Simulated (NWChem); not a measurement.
```
       SMILES           formula       geometry optimised at
-  ----------  ----------------  --------------------------
A   O(C)[Si]O  CH4O2Si, singlet               PBE0/def2-SVP
B      CB(S)S            CH5BS2  B3LYP/6-31G* (spherical d)
C  O1CC(F)=C1            C3H3FO  B3LYP/6-31G* (spherical d)
D    C=C(Br)F           C2H2BrF               PBE0/def2-SVP
```

Task: Rank by dipole moment, lowest first, as NWChem gives it at N12/6-31G*. Flexible species stand in one conformer each, which need not be the lowest.

Result: C (0.47 D), B (0.78 D), D (1.16 D), A (2.22 D)
